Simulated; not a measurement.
Reactions of `CSC(O)[SiH3]`.

Isolated molecules relaxed with PBE0-D4/def2-TZVP; ΔE leaves out vibrations. CCSD(T)/CBS is the MP2 limit (def2-TZVPP, def2-QZVPP) plus CCSD(T) − MP2 in def2-TZVPP, frozen cores. This one scheme is used for every species. Functionals use def2-TZVPP. Triplets are unrestricted, without spin–orbit coupling. Elements past krypton have def2 core potentials. For Br, In outer-core shells are correlated without core-valence functions, which leaves a few kJ/mol of doubt a bond. Scalar relativity is left out up to krypton. One conformer a species, not always the lowest.

```
                                                                    reaction  PBE0-D4 (kcal/mol)  CCSD(T)/CBS(def2) (kcal/mol)
                          `CSC(O)[SiH3]` → `[CH2]` (triplet) + `OC([SiH3])S`               104.0                         104.5
                                               `CSC(O)[SiH3]` → `OCSC[SiH3]`                -5.7                          -5.4
                                 `CSC(O)[SiH3]` + H–F → `CSC(F)[SiH3]` + H₂O                -1.7                          -1.1
                                               `CSC(O)[SiH3]` → `OCC[SiH2]S`               -31.7                         -31.9
                                `CSC(O)[SiH3]` + H₂S → `OC([SiH3])S` + CH₃SH                 3.4                           3.7
                             `CSC(O)[SiH3]` + `CSBO` → `CSBO[SiH3]` + `CSCO`               -26.0                         -27.9
                                          `CSC(O)[SiH3]` → `CSCO` + `[SiH2]`                52.0                          49.8
                                         `CSC(O)[SiH3]` + H₂ → `CSCO` + SiH₄               -12.1                         -11.4
`CSC(O)[SiH3]` + `[OH][In]([OH])[Br]` → `C[O][In]([OH])[Br]` + `OC([SiH3])S`                15.2                          15.2
                               `CSC(O)[SiH3]` + HCl → `OC([SiH3])Cl` + CH₃SH                 2.2                           2.7
```

Largest T1 diagnostic: 0.015, for `C[O][In]([OH])[Br]`.

Wall-clock times of runs on species here (2 to 13 atoms): PBE0-D4/def2-TZVPP single point (20 runs), 0.05 to 6 s each on 2 to 4 threads; CCSD(T)/def2-QZVPP single point (10 runs), 0.15 to 20 s each on 2 to 4 threads, plus one NVIDIA H100 GPU for one of the runs; PBE0-D4/def2-TZVP vibrational analysis (15 runs), 0.15 s to 3.2 min each on 2 to 4 threads; MP2/def2-QZVPP single point (10 runs), 4.2 to 29 s each on 2 to 4 threads, plus one NVIDIA H100 GPU for one of the runs. They ran on various AMD EPYC, Arm Neoverse and Intel Xeon processors (where recorded). Some hosts and some GPUs were shared, and the program was a development build.
